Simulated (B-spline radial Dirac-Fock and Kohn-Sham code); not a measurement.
Scattering functions of Pu⁸⁵⁺

System: plutonium as Pu⁸⁵⁺, [He] 2s2 2p5.

Method: relativistic Hartree-Fock (Dirac-Fock) wave functions, averaged over the configuration. Computed with a radial finite-basis atomic code. f₀ is the Fourier transform of the spherical electron density, S the Waller-Hartree incoherent function, and s = sin θ/λ.

| s (Å⁻¹) | f₀ | S |
| --- | --- | --- |
| 0 | 9.000 | 0.000 |
| 0.05 | 9.000 | 0.001 |
| 0.1 | 8.998 | 0.002 |
| 0.15 | 8.996 | 0.005 |
| 0.2 | 8.993 | 0.008 |
| 0.25 | 8.989 | 0.013 |
| 0.3 | 8.985 | 0.019 |
| 0.35 | 8.979 | 0.025 |
| 0.4 | 8.973 | 0.033 |
| 0.45 | 8.966 | 0.042 |
| 0.5 | 8.958 | 0.052 |
| 0.6 | 8.940 | 0.074 |
| 0.7 | 8.918 | 0.101 |
| 0.8 | 8.893 | 0.132 |
| 0.9 | 8.865 | 0.166 |
| 1 | 8.834 | 0.204 |
| 1.1 | 8.799 | 0.246 |
| 1.2 | 8.762 | 0.292 |
| 1.4 | 8.678 | 0.394 |
| 1.6 | 8.583 | 0.509 |
| 1.8 | 8.477 | 0.636 |
| 2 | 8.360 | 0.775 |
| 2.5 | 8.029 | 1.164 |
| 3 | 7.650 | 1.600 |
| 3.5 | 7.235 | 2.065 |
| 4 | 6.797 | 2.544 |
| 5 | 5.898 | 3.486 |
| 6 | 5.033 | 4.347 |

f₀ starts at the number of electrons, 9. The sum of ⟨r²⟩ over the electrons is 0.02289 bohr².
